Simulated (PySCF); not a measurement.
PySCF job for C3H6Cl, SMILES C[C](C)Cl, multiplicity 2, PBE/def2-TZVP. Geometry optimised at PBE0-D3(BJ)/def2-SVP. The isomer is the one that the SMILES or the coordinates give; other isomers of the formula were not compared.

```python
import numpy as np
from pyscf import gto, scf, dft, lo
from pyscf.data import radii
from pyscf.prop.polarizability import uks as pol

mol = gto.M(
    atom='''
    C    -1.06590730    0.02494400   -1.30599173
    C    -0.39149415   -0.17536109   -0.00000000
    C    -1.06590729    0.02494400    1.30599174
    Cl    1.33158466    0.01517758   -0.00000000
    H    -1.11026949    1.09599233   -1.58996027
    H    -2.10120066   -0.34708067   -1.26255525
    H    -0.53707325   -0.50150180   -2.11478555
    H    -0.53707325   -0.50150181    2.11478555
    H    -1.11026948    1.09599233    1.58996027
    H    -2.10120066   -0.34708066    1.26255525
    ''',
    basis='def2-TZVP',
    charge=0,
    spin=1,
    max_memory=1600,
    verbose=4,
)
mf = dft.UKS(mol, xc='pbe').density_fit(auxbasis='def2-universal-jkfit')
mf.grids.level = 3
mf.conv_tol = 1e-10
mf.max_cycle = 100
mf.kernel()
fine, coarse = mf.grids, dft.Grids(mol).set(level=1).build(with_non0tab=True)
for _ in range(3):  # follow internal instabilities
    mf.grids = coarse
    mo, _, stable, _ = mf.stability(return_status=True, nroots=4)
    mf.grids = fine
    if stable:
        break
    mf.kernel(mf.make_rdm1(mo, mf.mo_occ))
mf.analyze()

dm = mf.make_rdm1()
dma, dmb = (dm[0], dm[1]) if dm.ndim == 3 else (dm / 2, dm / 2)
S, Zs, sl = mol.intor('int1e_ovlp'), mol.atom_charges(), mol.aoslice_by_atom()[:, 2:]
def atom_sum(d, blocks=sl):
    return np.array([d[p0:p1].sum() for p0, p1 in blocks])
pop = {'Mulliken': (atom_sum(np.diag(dma @ S)), atom_sum(np.diag(dmb @ S)))}
for name, c in (('lowdin', lo.orth_ao(mol, 'lowdin', pre_orth_ao=None)), ('meta_lowdin', lo.orth_ao(mol, 'meta_lowdin'))):
    c = S @ c
    pop[name] = (atom_sum(np.diag(c.T @ dma @ c)), atom_sum(np.diag(c.T @ dmb @ c)))

for name, (a, b) in pop.items():
    print(name, 'charges', (Zs - a - b).round(4), 'spin', (a - b).round(4))
PS, RS = (dma + dmb) @ S, (dma - dmb) @ S
mayer = np.array([[(PS[a:b, c:d] * PS[c:d, a:b].T + RS[a:b, c:d] * RS[c:d, a:b].T).sum() for c, d in sl] for a, b in sl])
c = S @ lo.orth_ao(mol, 'lowdin', pre_orth_ao=None)
wa, wb = c.T @ dma @ c, c.T @ dmb @ c
wiberg = np.array([[2 * (wa[a:b, e:f]**2 + wb[a:b, e:f]**2).sum() for e, f in sl] for a, b in sl])
for i in range(mol.natm):
    for j in range(i):
        if max(mayer[i, j], wiberg[i, j]) > 0.1:
            print(f'bond order {mol.atom_symbol(j)}{j + 1}-{mol.atom_symbol(i)}{i + 1}: Mayer {mayer[i, j]:.3f}, Wiberg (Lowdin) {wiberg[i, j]:.3f}')
# multipoles about the centre of nuclear charge
Zn = np.array([gto.charge(mol.atom_pure_symbol(i)) for i in range(mol.natm)])
O = Zn @ mol.atom_coords() / Zn.sum()
R = mol.atom_coords() - O
with mol.with_common_orig(O):
    r, rr = mol.intor('int1e_r'), mol.intor('int1e_rr').reshape(3, 3, mol.nao, mol.nao)
dip = (Zs @ R - np.einsum('xij,ij->x', r, dma + dmb)) * 2.541746473
q2 = np.einsum('a,ax,ay->xy', Zs, R, R) - np.einsum('xyij,ij->xy', rr, dma + dmb)
quad = (1.5 * q2 - 0.5 * np.trace(q2) * np.eye(3)) * 1.3450342
print('dipole / D', dip.round(4), 'traceless quadrupole (Buckingham) / D A', quad.round(4))
# charges fitted to the electrostatic potential on shells of 1.4 to 2.0 van der Waals radii
rv = radii.VDW[Zn]
leb = dft.LebedevGrid.MakeAngularGrid(50)[:, :3]
pts = np.vstack([p for s in (1.4, 1.6, 1.8, 2.0) for i in range(mol.natm) for p in [mol.atom_coord(i) + s * rv[i] * leb]
                 for p in [p[(np.linalg.norm(p[:, None] - mol.atom_coords(), axis=2) >= s * rv - 1e-6).all(1)]]])
A = 1 / np.linalg.norm(pts[:, None] - mol.atom_coords(), axis=2)
V = A @ Zs - np.hstack([np.einsum('gij,ij->g', mol.intor('int1e_grids', grids=p), dma + dmb) for p in np.array_split(pts, 40)])
n = mol.natm
esp = np.linalg.solve(np.block([[A.T @ A, np.ones((n, 1))], [np.ones((1, n)), np.zeros((1, 1))]]), np.r_[A.T @ V, mol.charge])[:n]
print('ESP charges', esp.round(4))
p = pol.Polarizability(mf)
p.max_cycle_cphf = 60
try:
    alpha = p.polarizability()
except RuntimeError as err:
    print('polarisability failed:', err)
```

Program output:

```
PySCF version 2.14.0

[INPUT] verbose = 4
[INPUT] num. atoms = 10
[INPUT] num. electrons = 41
[INPUT] charge = 0
[INPUT] spin (= nelec alpha-beta = 2S) = 1
[INPUT] symmetry False subgroup None
[INPUT] Mole.unit = angstrom
[INPUT] Symbol           X                Y                Z      unit          X                Y                Z       unit  Magmom
[INPUT]  1 C     -1.065907300000   0.024944000000  -1.305991730000 AA   -2.014272871175   0.047137328451  -2.467966690647 Bohr   0.0
[INPUT]  2 C     -0.391494150000  -0.175361090000   0.000000000000 AA   -0.739816722869  -0.331384433005   0.000000000000 Bohr   0.0
[INPUT]  3 C     -1.065907290000   0.024944000000   1.305991740000 AA   -2.014272852277   0.047137328451   2.467966709544 Bohr   0.0
[INPUT]  4 Cl     1.331584660000   0.015177580000   0.000000000000 AA    2.516330319072   0.028681469434   0.000000000000 Bohr   0.0
[INPUT]  5 H     -1.110269490000   1.095992330000  -1.589960270000 AA   -2.098105260561   2.071125338324  -3.004589459240 Bohr   0.0
[INPUT]  6 H     -2.101200660000  -0.347080670000  -1.262555250000 AA   -3.970693780155  -0.655887409431  -2.385883639632 Bohr   0.0
[INPUT]  7 H     -0.537073250000  -0.501501800000  -2.114785550000 AA   -1.014921351330  -0.947701052976  -3.996365501688 Bohr   0.0
[INPUT]  8 H     -0.537073250000  -0.501501810000   2.114785550000 AA   -1.014921351330  -0.947701071874   3.996365501688 Bohr   0.0
[INPUT]  9 H     -1.110269480000   1.095992330000   1.589960270000 AA   -2.098105241663   2.071125338324   3.004589459240 Bohr   0.0
[INPUT] 10 H     -2.101200660000  -0.347080660000   1.262555250000 AA   -3.970693780155  -0.655887390533   2.385883639632 Bohr   0.0

nuclear repulsion = 156.040279755183
number of shells = 70
number of NR pGTOs = 249
number of NR cGTOs = 166
basis = def2-TZVP
ecp = {}


[settings echo left out]
init E= -577.88351570085
  alpha nocc = 21  HOMO = -0.172371056266329  LUMO = -0.033602976791375
[...]
spin_pop of  3 Cl 4f+1      0.00001
spin_pop of  3 Cl 4f+2     -0.00002
spin_pop of  3 Cl 4f+3     -0.00003
spin_pop of  4 H 1s        0.06300
spin_pop of  4 H 2s        0.00125
spin_pop of  4 H 3s        0.00025
spin_pop of  4 H 2px       0.00003
spin_pop of  4 H 2py       0.00008
spin_pop of  4 H 2pz       0.00004
spin_pop of  5 H 1s        0.00559
spin_pop of  5 H 2s        0.00002
spin_pop of  5 H 3s        0.00003
spin_pop of  5 H 2px       0.00001
spin_pop of  5 H 2py      -0.00000
spin_pop of  5 H 2pz       0.00001
spin_pop of  6 H 1s        0.01556
spin_pop of  6 H 2s        0.00006
spin_pop of  6 H 3s        0.00006
spin_pop of  6 H 2px       0.00005
spin_pop of  6 H 2py      -0.00000
spin_pop of  6 H 2pz      -0.00001
spin_pop of  7 H 1s        0.01556
spin_pop of  7 H 2s        0.00006
spin_pop of  7 H 3s        0.00006
spin_pop of  7 H 2px       0.00005
spin_pop of  7 H 2py      -0.00000
spin_pop of  7 H 2pz      -0.00001
spin_pop of  8 H 1s        0.06300
spin_pop of  8 H 2s        0.00125
spin_pop of  8 H 3s        0.00025
spin_pop of  8 H 2px       0.00003
spin_pop of  8 H 2py       0.00008
spin_pop of  8 H 2pz       0.00004
spin_pop of  9 H 1s        0.00559
spin_pop of  9 H 2s        0.00002
spin_pop of  9 H 3s        0.00003
spin_pop of  9 H 2px       0.00001
spin_pop of  9 H 2py      -0.00000
spin_pop of  9 H 2pz       0.00001
 ** Mulliken Spin Density (per atom)  **
spin density of  0 C =     -0.03498
spin density of  1 C =      0.81357
spin density of  2 C =     -0.03498
spin density of  3 Cl =      0.08435
spin density of  4 H =      0.06465
spin density of  5 H =      0.00565
spin density of  6 H =      0.01572
spin density of  7 H =      0.01572
spin density of  8 H =      0.06465
spin density of  9 H =      0.00565
 ** Mulliken pop alpha/beta on meta-lowdin orthogonal AOs **
 ** Mulliken pop       alpha | beta **
pop of  0 C 1s        0.99992 | 0.99992
pop of  0 C 2s        0.51213 | 0.51786
pop of  0 C 3s        0.00130 | 0.00122
pop of  0 C 4s        0.00064 | 0.00047
pop of  0 C 5s        0.00004 | 0.00001
pop of  0 C 2px       0.55363 | 0.55940
pop of  0 C 2py       0.55814 | 0.56949
pop of  0 C 2pz       0.52367 | 0.53771
pop of  0 C 3px       0.00152 | 0.00148
pop of  0 C 3py       0.00118 | 0.00078
pop of  0 C 3pz       0.00147 | 0.00142
pop of  0 C 4px       0.00018 | 0.00017
pop of  0 C 4py       0.00016 | 0.00004
pop of  0 C 4pz       0.00031 | 0.00027
pop of  0 C 3dxy      0.00045 | 0.00030
pop of  0 C 3dyz      0.00086 | 0.00018
pop of  0 C 3dz^2     0.00049 | 0.00048
pop of  0 C 3dxz      0.00045 | 0.00045
pop of  0 C 3dx2-y2    0.00054 | 0.00053
pop of  0 C 4dxy      0.00004 | 0.00004
pop of  0 C 4dyz      0.00007 | 0.00007
pop of  0 C 4dz^2     0.00012 | 0.00012
pop of  0 C 4dxz      0.00008 | 0.00007
pop of  0 C 4dx2-y2    0.00010 | 0.00009
pop of  0 C 4f-3      0.00036 | 0.00033
pop of  0 C 4f-2      0.00007 | 0.00005
pop of  0 C 4f-1      0.00014 | 0.00012
pop of  0 C 4f+0      0.00009 | 0.00008
pop of  0 C 4f+1      0.00038 | 0.00037
pop of  0 C 4f+2      0.00010 | 0.00008
pop of  0 C 4f+3      0.00004 | 0.00004
pop of  1 C 1s        0.99993 | 0.99994
pop of  1 C 2s        0.54917 | 0.49243
pop of  1 C 3s        0.00272 | 0.00176
pop of  1 C 4s        0.00024 | 0.00022
pop of  1 C 5s        0.00001 | 0.00002
pop of  1 C 2px       0.42918 | 0.41230
pop of  1 C 2py       0.89822 | 0.17955
pop of  1 C 2pz       0.51555 | 0.50033
pop of  1 C 3px       0.00232 | 0.00234
pop of  1 C 3py       0.00703 | 0.00074
pop of  1 C 3pz       0.00138 | 0.00143
pop of  1 C 4px       0.00037 | 0.00038
pop of  1 C 4py       0.00008 | 0.00004
pop of  1 C 4pz       0.00019 | 0.00021
pop of  1 C 3dxy      0.00108 | 0.00111
pop of  1 C 3dyz      0.00030 | 0.00035
pop of  1 C 3dz^2     0.00057 | 0.00073
pop of  1 C 3dxz      0.00075 | 0.00075
pop of  1 C 3dx2-y2    0.00122 | 0.00191
pop of  1 C 4dxy      0.00007 | 0.00006
pop of  1 C 4dyz      0.00007 | 0.00007
pop of  1 C 4dz^2     0.00016 | 0.00015
pop of  1 C 4dxz      0.00012 | 0.00013
pop of  1 C 4dx2-y2    0.00011 | 0.00004
pop of  1 C 4f-3      0.00023 | 0.00020
pop of  1 C 4f-2      0.00002 | 0.00002
pop of  1 C 4f-1      0.00004 | 0.00005
pop of  1 C 4f+0      0.00004 | 0.00011
pop of  1 C 4f+1      0.00043 | 0.00036
pop of  1 C 4f+2      0.00014 | 0.00027
pop of  1 C 4f+3      0.00028 | 0.00047
pop of  2 C 1s        0.99992 | 0.99992
pop of  2 C 2s        0.51213 | 0.51786
pop of  2 C 3s        0.00130 | 0.00122
pop of  2 C 4s        0.00064 | 0.00047
pop of  2 C 5s        0.00004 | 0.00001
pop of  2 C 2px       0.55363 | 0.55940
pop of  2 C 2py       0.55814 | 0.56949
pop of  2 C 2pz       0.52367 | 0.53771
pop of  2 C 3px       0.00152 | 0.00148
pop of  2 C 3py       0.00118 | 0.00078
pop of  2 C 3pz       0.00147 | 0.00142
pop of  2 C 4px       0.00018 | 0.00017
pop of  2 C 4py       0.00016 | 0.00004
pop of  2 C 4pz       0.00031 | 0.00027
pop of  2 C 3dxy      0.00045 | 0.00030
pop of  2 C 3dyz      0.00086 | 0.00018
pop of  2 C 3dz^2     0.00049 | 0.00048
pop of  2 C 3dxz      0.00045 | 0.00045
pop of  2 C 3dx2-y2    0.00054 | 0.00053
pop of  2 C 4dxy      0.00004 | 0.00004
pop of  2 C 4dyz      0.00007 | 0.00007
pop of  2 C 4dz^2     0.00012 | 0.00012
pop of  2 C 4dxz      0.00008 | 0.00007
pop of  2 C 4dx2-y2    0.00010 | 0.00009
pop of  2 C 4f-3      0.00036 | 0.00033
pop of  2 C 4f-2      0.00007 | 0.00005
pop of  2 C 4f-1      0.00014 | 0.00012
pop of  2 C 4f+0      0.00009 | 0.00008
pop of  2 C 4f+1      0.00038 | 0.00037
pop of  2 C 4f+2      0.00010 | 0.00008
pop of  2 C 4f+3      0.00004 | 0.00004
pop of  3 Cl 1s        0.99999 | 0.99999
pop of  3 Cl 2s        0.99982 | 0.99982
pop of  3 Cl 3s        0.93255 | 0.93203
pop of  3 Cl 4s        0.00161 | 0.00144
pop of  3 Cl 5s        0.00011 | 0.00011
pop of  3 Cl 2px       0.99993 | 0.99993
pop of  3 Cl 2py       0.99995 | 0.99994
pop of  3 Cl 2pz       0.99995 | 0.99995
pop of  3 Cl 3px       0.63684 | 0.65645
pop of  3 Cl 3py       0.99038 | 0.89457
pop of  3 Cl 3pz       0.98559 | 0.98511
pop of  3 Cl 4px       0.00224 | 0.00226
pop of  3 Cl 4py       0.00153 | 0.00030
pop of  3 Cl 4pz       0.00124 | 0.00121
pop of  3 Cl 5px       0.00019 | 0.00015
pop of  3 Cl 5py       0.00012 | 0.00004
pop of  3 Cl 5pz       0.00007 | 0.00007
pop of  3 Cl 6px       0.00002 | 0.00002
pop of  3 Cl 6py       0.00005 | 0.00002
pop of  3 Cl 6pz       0.00008 | 0.00008
pop of  3 Cl 3dxy      0.00760 | 0.00208
pop of  3 Cl 3dyz      0.00005 | 0.00005
pop of  3 Cl 3dz^2     0.00118 | 0.00120
pop of  3 Cl 3dxz      0.00113 | 0.00127
pop of  3 Cl 3dx2-y2    0.00348 | 0.00323
pop of  3 Cl 4dxy      0.00003 | 0.00003
pop of  3 Cl 4dyz      0.00000 | 0.00000
pop of  3 Cl 4dz^2     0.00002 | 0.00001
pop of  3 Cl 4dxz      0.00016 | 0.00015
pop of  3 Cl 4dx2-y2    0.00003 | 0.00001
pop of  3 Cl 4f-3      0.00011 | 0.00013
pop of  3 Cl 4f-2      0.00001 | 0.00001
pop of  3 Cl 4f-1      0.00001 | 0.00001
pop of  3 Cl 4f+0      0.00004 | 0.00003
pop of  3 Cl 4f+1      0.00011 | 0.00011
pop of  3 Cl 4f+2      0.00005 | 0.00007
pop of  3 Cl 4f+3      0.00017 | 0.00020
pop of  4 H 1s        0.46700 | 0.40400
pop of  4 H 2s        0.00310 | 0.00184
pop of  4 H 3s        0.00150 | 0.00124
pop of  4 H 2px       0.00006 | 0.00002
pop of  4 H 2py       0.00033 | 0.00025
pop of  4 H 2pz       0.00010 | 0.00007
pop of  5 H 1s        0.43565 | 0.43006
pop of  5 H 2s        0.00184 | 0.00182
pop of  5 H 3s        0.00124 | 0.00121
pop of  5 H 2px       0.00028 | 0.00027
pop of  5 H 2py       0.00006 | 0.00006
pop of  5 H 2pz       0.00003 | 0.00002
pop of  6 H 1s        0.43705 | 0.42149
pop of  6 H 2s        0.00216 | 0.00210
pop of  6 H 3s        0.00136 | 0.00129
pop of  6 H 2px       0.00012 | 0.00007
pop of  6 H 2py       0.00007 | 0.00008
pop of  6 H 2pz       0.00017 | 0.00018
pop of  7 H 1s        0.43705 | 0.42149
pop of  7 H 2s        0.00216 | 0.00210
pop of  7 H 3s        0.00136 | 0.00129
pop of  7 H 2px       0.00012 | 0.00007
pop of  7 H 2py       0.00007 | 0.00008
pop of  7 H 2pz       0.00017 | 0.00018
pop of  8 H 1s        0.46700 | 0.40400
pop of  8 H 2s        0.00310 | 0.00184
pop of  8 H 3s        0.00150 | 0.00124
pop of  8 H 2px       0.00006 | 0.00002
pop of  8 H 2py       0.00033 | 0.00025
pop of  8 H 2pz       0.00010 | 0.00007
pop of  9 H 1s        0.43565 | 0.43006
pop of  9 H 2s        0.00184 | 0.00182
pop of  9 H 3s        0.00124 | 0.00121
pop of  9 H 2px       0.00028 | 0.00027
pop of  9 H 2py       0.00006 | 0.00006
pop of  9 H 2pz       0.00003 | 0.00002
In total            21.00000 | 20.00000
 [note: PySCF takes these on meta-Lowdin orbitals]
 ** Mulliken atomic charges   ( Nelec_alpha | Nelec_beta ) **
charge of  0C =     -0.35231  (     3.15867      3.19364 )
charge of  1C =     -0.01051  (     3.41204      2.59847 )
charge of  2C =     -0.35231  (     3.15867      3.19364 )
charge of  3Cl =     -0.04854  (     8.56645      8.48210 )
charge of  4H =      0.12049  (     0.47208      0.40743 )
charge of  5H =      0.12748  (     0.43909      0.43344 )
charge of  6H =      0.13386  (     0.44093      0.42521 )
charge of  7H =      0.13386  (     0.44093      0.42521 )
charge of  8H =      0.12049  (     0.47208      0.40743 )
charge of  9H =      0.12748  (     0.43909      0.43344 )
Dipole moment(X, Y, Z, Debye): -1.58110,  0.18965, -0.00000
Mulliken charges [-0.3322  0.0309 -0.3322 -0.1077  0.1181  0.1187  0.1339  0.1339  0.1181
  0.1187] spin [-0.0447  0.8199 -0.0447  0.0875  0.0717  0.0048  0.0146  0.0146  0.0717
  0.0048]
lowdin charges [-0.3334 -0.5118 -0.3334  0.3791  0.1316  0.1343  0.1338  0.1338  0.1316
  0.1343] spin [0.0618 0.6351 0.0618 0.125  0.0433 0.0038 0.011  0.011  0.0433 0.0038]
meta_lowdin charges [-0.3523 -0.0105 -0.3523 -0.0485  0.1205  0.1275  0.1339  0.1339  0.1205
  0.1275] spin [-0.035   0.8136 -0.035   0.0843  0.0647  0.0056  0.0157  0.0157  0.0647
  0.0056]
bond order C1-C2: Mayer 1.048, Wiberg (Lowdin) 1.418
bond order C1-C3: Mayer -0.003, Wiberg (Lowdin) 0.155
bond order C2-C3: Mayer 1.048, Wiberg (Lowdin) 1.418
bond order C1-Cl4: Mayer 0.006, Wiberg (Lowdin) 0.161
bond order C2-Cl4: Mayer 1.164, Wiberg (Lowdin) 1.774
bond order C3-Cl4: Mayer 0.006, Wiberg (Lowdin) 0.161
bond order C1-H5: Mayer 0.930, Wiberg (Lowdin) 0.879
bond order C2-H5: Mayer 0.023, Wiberg (Lowdin) 0.102
bond order C1-H6: Mayer 0.952, Wiberg (Lowdin) 0.882
bond order C1-H7: Mayer 0.958, Wiberg (Lowdin) 0.888
bond order C3-H8: Mayer 0.958, Wiberg (Lowdin) 0.888
bond order C2-H9: Mayer 0.023, Wiberg (Lowdin) 0.102
bond order C3-H9: Mayer 0.930, Wiberg (Lowdin) 0.879
bond order C3-H10: Mayer 0.952, Wiberg (Lowdin) 0.882
dipole / D [-1.5811  0.1897 -0.    ] traceless quadrupole (Buckingham) / D A [[ 0.179   0.0929  0.    ]
 [ 0.0929 -1.409  -0.    ]
 [ 0.     -0.      1.23  ]]
ESP charges [-0.5852  0.2565 -0.5852 -0.1276  0.1799  0.1821  0.1587  0.1587  0.1799
  0.1821]
Isotropic polarizability 51.7509434255
Polarizability anisotropy 17.1526485044
```

The run converged.

Cost: around 5 core-minutes (rough).
